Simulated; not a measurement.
The gradient vanishes at this geometry of PH4 (point group C2v).

```xyz
5

P     -0.1645    -0.2849     0.0000
H     -0.2160    -0.3740     1.5328
H     -0.2160    -0.3740    -1.5328
H      1.2312    -0.0220     0.0000
H     -0.6347     1.0553     0.0000
```
Charge 0, spin multiplicity 2.

Problem. Is this stationary point a minimum or a saddle point for PBE/def2-TZVP, unrestricted? Give the evidence from the Hessian.

Solution. Minimum. Harmonic wavenumbers (cm⁻¹): 771, 837, 952, 1069, 1137, 1430, 1743, 2382, 2398. At this point <S²> = 0.76.
